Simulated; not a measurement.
Reactions of C2F6S (`FC(F)(F)SC(F)(F)F`).

Calculated with an electronic-structure code (gas phase, PBE0-D4/def2-TZVP geometries, no zero-point term in ΔE). CCSD(T)/CBS is the MP2 limit (def2-TZVPP, def2-QZVPP) plus CCSD(T) − MP2 in def2-TZVPP, frozen cores. This one scheme is used for every species. DFT in def2-TZVPP. B3LYP here is the variant with VWN-RPA as its local correlation; programs differ in this. For Se outer-core shells are correlated without core-valence functions, which leaves a few kJ/mol of doubt a bond. Scalar relativity is left out up to krypton. One conformer a species, not always the lowest.

```tsv
reaction	CCSD/CBS(def2) (kcal/mol)	B3LYP-D4 (kcal/mol)	CCSD(T)/CBS(def2) (kcal/mol)
`FC(F)(F)SC(F)(F)F` + H–F → `FC(F)(F)F` + `FC(F)(F)S`	-10.3	-9.8	-8.9
`FC(F)(F)SC(F)(F)F` + `C[SeH]` → `C[Se]C(F)(F)F` + `FC(F)(F)S`	-5.9	-5.3	-5.8
`FC(F)(F)SC(F)(F)F` + `O[SiH](Cl)Cl` → `FC(F)(F)O[SiH](Cl)Cl` + `FC(F)(F)S`	-8.1	-6.9	-7.1
`FC(F)(F)SC(F)(F)F` + `O=CO` → `O=COC(F)(F)F` + `FC(F)(F)S`	-3.5	-1.4	-2.5
```

Largest T1 diagnostic: 0.016, for `O=CO`.

Wall-clock times of runs on species here: CCSD(T)/def2-QZVPP single point (3 runs), 0.75 s to 8 min each. They ran on 2 threads of AMD EPYC (where recorded), plus one NVIDIA H100 GPU for one of the runs. Some shared hosts and GPUs; development build.
